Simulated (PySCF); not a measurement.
## Spin-rotation constants: `F[P](F)(F)->[Ni+]12([Cl])<-[CH2]=[CH]->1[CH2-]->2`, C₃H₅ClF₃NiP

Cartesian coordinates in Å; atom numbers follow the order of the lines, from 1:
```xyz
14

Ni    0.198   -0.281   -0.218
C    -0.607    0.747    1.302
C     0.702    0.367    1.619
C     1.053   -0.979    1.422
H    -1.428    0.050    1.490
H    -0.885    1.794    1.322
H     1.471    1.118    1.777
H     0.316   -1.763    1.628
H     2.087   -1.287    1.527
Cl    1.093   -1.549   -1.593
P    -0.745    0.301   -2.000
F     0.145    0.823   -3.190
F    -1.865    1.431   -2.244
F    -1.535   -0.772   -2.841
```

Theory: GIAO PBE0/def2-SVP (def2-TZVP on Ni) magnetisability, rotational g tensor and spin-rotation constants, non-relativistic, gas phase in PySCF 2.14.0. Geometry: GFN2-xTB.

Question: Give the nuclear spin-rotation constants along the inertial axes (H = +C I·J) beside the isotropic shieldings.

Answer: Rotational constants 1.6010, 0.7888, 0.6056 GHz. A star marks the isotopologue with that one atom substituted, in its own axes.
```tsv
atom	isotope	Caa (kHz)	Cbb (kHz)	Ccc (kHz)	mean (kHz)	σ (ppm)
H5	1H	-0.176	-0.085	0.007	-0.085	30.0
H6	1H	-0.176	0.017	-0.056	-0.071	28.7
H7	1H	-0.128	-0.082	0.030	-0.060	26.1
H8	1H	-0.166	-0.084	0.016	-0.078	28.9
H9	1H	-0.080	-0.023	-0.052	-0.052	28.0
Cl10	35Cl	0.313	0.124	-0.298	0.046	1220.8
P11	31P	2.209	1.556	1.211	1.659	233.8
F12	19F	2.024	1.179	0.809	1.337	232.1
F13	19F	2.088	1.149	0.948	1.395	218.8
F14	19F	1.985	1.170	0.797	1.317	235.3
Ni1	61Ni*	-3.497	-1.383	-2.417	-2.432	-2578.9
C2	13C*	0.185	0.181	0.124	0.163	139.9
C3	13C*	0.304	0.237	0.209	0.250	76.6
```
For the geometry as given, no vibrational averaging.

Time and hardware: the PySCF run behind this (14 atoms in its input) took 81 s of wall time on one thread of Intel Xeon Platinum 8488C, with a peak memory of 1.3 GiB. The host was shared with other jobs, which can slow a run.
